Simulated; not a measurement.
Isoelectronic series with 49 electrons, all held in the configuration [Kr] 4d10 5s2 5p1, which need not be the ground one along the series. All-electron calculation, scalar-relativistic Kohn-Sham, PBE, spin-polarised, spherical densities, point nucleus; open shells are filled with parallel spins first (spin-orbit coupling, left out, can overturn this in heavy ions). Program: a radial shooting solver on a logarithmic mesh with Libxc functionals. Total energies (hartree) and mean radii <r> (bohr) (* marks an orbital that is empty in some or all of the ions):

ion,E (hartree),5p down*,5p up,5s down,5s up,4d down
In,-5881.64187,3.714,3.704,2.599,2.619,1.180
Xe5+,-7441.36832,1.878,1.876,1.670,1.673,0.8652
Pr10+,-9211.5300,1.400,1.400,1.292,1.293,0.6984
Gd15+,-11198.1452,1.137,1.136,1.065,1.066,0.5897
Tm20+,-13409.0019,0.9627,0.9625,0.9093,0.9098,0.5118
W25+,-15853.5850,0.8370,0.8369,0.7935,0.7939,0.4527
Au30+,-18543.3392,0.7411,0.7411,0.7033,0.7036,0.4061
Po35+,-21492.1263,0.6651,0.6650,0.6305,0.6307,0.3682
Ac40+,-24716.9132,0.6030,0.6030,0.5702,0.5704,0.3368
Pu45+,-28238.8015,0.5513,0.5513,0.5190,0.5192,0.3103
Es50+,-32084.6133,0.5074,0.5074,0.4749,0.4751,0.2876

Cost: 11 timed runs behind this needed 0.22 to 0.24 s of wall time each (median 0.23 s), on one thread (processor not recorded).
